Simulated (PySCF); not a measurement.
**33S chemical shifts**

All values are calculated (PySCF 2.14): coordinates at the GFN2-xTB level, PBE0/pcSseg-1 with gauge-including orbitals. One computed conformer, rapidly exchanging positions averaged, no relativistic terms, gas phase.

Shieldings were converted by a linear fit to measured shifts: 33S (scatter 33.3 ppm rms vs sulfate, solution or neat liquid). Occasional misses reach two or three times the rms, and more in compound classes unlike the fitted ones.

(1) Give the 33S shifts of `N#Cc1ccc(S(=O)(=O)Cl)s1`, `C=Cc1nncs1`, `C#Cc1pcc(C(C)C)s1`.

(2) Order these by 33S shift, lowest first.
A. C=Cc1cnns1
B. CC#CP(C)c1ccsc1
C. Cc1c(F)cccc1S(=O)(=O)Cl
D. CC(=S)c1ccco1

Answers

(1) 
```tsv
compound	environment	δ (ppm)
[N:1]#[C:2][c:3]1[cH:4][cH:5][c:6]([S:7](=[O:8])(=[O:9])[Cl:10])[s:11]1	S7: sulfonyl sulfur	-30
[N:1]#[C:2][c:3]1[cH:4][cH:5][c:6]([S:7](=[O:8])(=[O:9])[Cl:10])[s:11]1	S11: aromatic ring sulfur	-49
C=Cc1nncs1	aromatic ring sulfur	-43
C#Cc1pcc(C(C)C)s1	aromatic ring sulfur	21
```

(2) B (-90 ppm, aromatic ring sulfur), C (-9 ppm, sulfonyl sulfur), A (171 ppm, aromatic ring sulfur), D (492 ppm, thione sulfur).

Cost: 7 timed runs behind this (PBE0/pcSseg-1 NMR shielding; inputs of 11 to 19 atoms) needed 14 s to 2.9 min of wall time each (median 55 s), on one thread of Arm Neoverse V1 (where recorded). Some hosts were shared with other jobs, which can slow a run.
